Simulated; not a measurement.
Reaction (redistribution): `C[O][Zr]([NH2])([F])[I]` + `CS[SiH](N)F` → `[NH2][Zr]([NH2])([F])[I]` + `CO[SiH](F)SC`

Calculated with an electronic-structure code (gas phase, PBE0-D4/def2-TZVP geometries, no zero-point term in ΔE). CCSD(T)/CBS is the MP2 limit (def2-TZVPP, def2-QZVPP) plus CCSD(T) − MP2 in def2-TZVPP, frozen cores. Functionals use def2-TZVPP. B3LYP here is the variant with VWN-RPA as its local correlation; programs differ in this. Elements past krypton have def2 core potentials. For I, Zr outer-core shells are correlated without core-valence functions, which leaves a few kJ/mol of doubt a bond. One conformer a species, not always the lowest.

Is it downhill or uphill in electronic energy at CCSD(T)/CBS, and by how much? (Estimate.)

The program gave: Uphill: ΔE = +0.43 eV.

What do these levels give: PBE-D4, r2SCAN-D4, ωB97X-V, ωB97M-V, PBE, r2SCAN, PBE0, B3LYP, HF/def2-TZVPP, SCS-MP2/def2-QZVPP, HF/CBS(def2), CCSD/CBS(def2)? (An estimate is asked.)

The calculation gave: PBE-D4 0.44, r2SCAN-D4 0.43, ωB97X-V 0.44, ωB97M-V 0.43, PBE 0.46, r2SCAN 0.43, PBE0 0.45, B3LYP 0.45, HF/def2-TZVPP 0.43, SCS-MP2/def2-QZVPP 0.44, HF/CBS(def2) 0.43, CCSD/CBS(def2) 0.42 eV.

Largest T1 diagnostic among the species: 0.015.

Wall-clock time of a run on species here: PBE0-D4/def2-TZVP vibrational analysis, 2.6 min. It ran on one NVIDIA H100 GPU, with 2 threads (processor not recorded). Shared GPU; development build.
